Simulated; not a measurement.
RuCp(CO)2(PH2) (C7H7O2PRu), relaxed as a triplet with UKS PBE-D4/def2-SVP, starting from the PBE-D4/def2-SVP geometry of the neutral singlet. Force threshold 0.03 eV/Å.

In the def2 sets Ru takes a core potential; there is no spin–orbit coupling. At PBE-D4/def2-SVP a singlet of charge 0 lies 2.06 eV below the triplet, each at its own geometry.

Start:

```tsv
atom	x (Å)	y (Å)	z (Å)
Ru1	0.401	0.206	-0.218
C2	-0.966	-0.300	1.535
C3	-1.408	-1.071	0.410
C4	-1.825	-0.172	-0.620
C5	-1.657	1.175	-0.123
C6	-1.136	1.097	1.206
H7	-0.599	-0.699	2.487
H8	-1.397	-2.166	0.338
H9	-2.221	-0.455	-1.602
H10	-1.904	2.096	-0.664
H11	-0.910	1.946	1.862
C12	1.984	0.681	0.619
O13	2.966	0.989	1.166
C14	1.014	0.909	-1.826
O15	1.374	1.367	-2.835
P16	1.468	-1.903	-0.827
H17	2.738	-1.457	-1.350
H18	2.078	-2.241	0.443
```

(1) Estimate the energy that the relaxation releases and the steps that it takes.

(2) Does the start keep its bonding?

(3) Predict the relaxed structure.

## Answers

(1) 116.3 kJ/mol, in 20 steps; 1.9 min on 4 threads of AMD EPYC 7R43 on a shared host. No frequencies were taken in this run, so the end may be a saddle point.

(2) By distances, no bond broke or formed. The bond that changes most is Ru1–C3, from 2.30 to 2.47 Å (atoms count from 1).

(3) 
```xyz
18

Ru    0.496    0.307   -0.191
C    -0.965   -0.225    1.591
C    -1.413   -1.081    0.537
C    -1.772   -0.248   -0.569
C    -1.687    1.132   -0.144
C    -1.189    1.146    1.188
H    -0.602   -0.549    2.575
H    -1.375   -2.177    0.534
H    -2.142   -0.594   -1.542
H    -1.959    2.009   -0.744
H    -1.006    2.036    1.803
C     1.989    1.049    0.639
O     2.892    1.550    1.180
C     1.072    1.010   -1.818
O     1.393    1.489   -2.831
P     1.650   -1.826   -0.585
H     2.996   -1.729   -1.076
H     1.622   -3.296   -0.548
```
Bond lengths: 7 × C–Ru 1.86 to 2.47 Å; 5 × C–C 1.42 to 1.45 Å; 2 × C–O 1.17 Å; 1 × P–Ru 2.46 Å; 5 × C–H 1.10 Å; 2 × H–P 1.44 to 1.47 Å.
